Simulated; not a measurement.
Values are calculated unless marked as measured or tabulated.
Question: These are the eigenvalues of the occupied orbitals of an atom or ion with whole-number occupations (hartree). Code: a radial shooting solver on a logarithmic mesh with Libxc functionals. Model: Dirac Kohn-Sham, PBE, spin-unpolarised, spherical densities, point nucleus.

1s1/2: -6106.618
2s1/2: -1215.218
2p1/2: -1175.707
2p3/2: -881.8785
3s1/2: -326.4474
3p1/2: -308.8131
3p3/2: -238.6300
3d3/2: -212.9732
3d5/2: -200.2351
4s1/2: -96.19606
4p1/2: -88.00342
4p3/2: -68.42891
4d3/2: -56.17259
4d5/2: -52.84817
4f5/2: -36.73216
4f7/2: -35.77633
5s1/2: -29.59910
5p1/2: -26.10306
5p3/2: -20.66101
5d3/2: -15.66243
5d5/2: -14.84691
6s1/2: -10.63053
6p1/2: -9.34078
5f5/2: -8.97739
5f7/2: -8.80618
6p3/2: -7.97356

Which element is it, and in what charge state? The configuration may be excited. Open shells, if any, fill j = l - 1/2 first.

Answer: Z = 106, seaborgium, charge +12: Sg12+ in [Rn] 5f8. The list shows which subshells hold electrons but not how many an open one holds; the 1s level, -6106.6 hartree, gives Z - s = 110.5 by -(Z - s)^2/2, which with screening and relativity narrows Z to a few neighbours, and the depths of the outer levels then fix element, charge and occupations together.

The run behind this took 0.26 s (wall time) on one thread (processor not recorded).
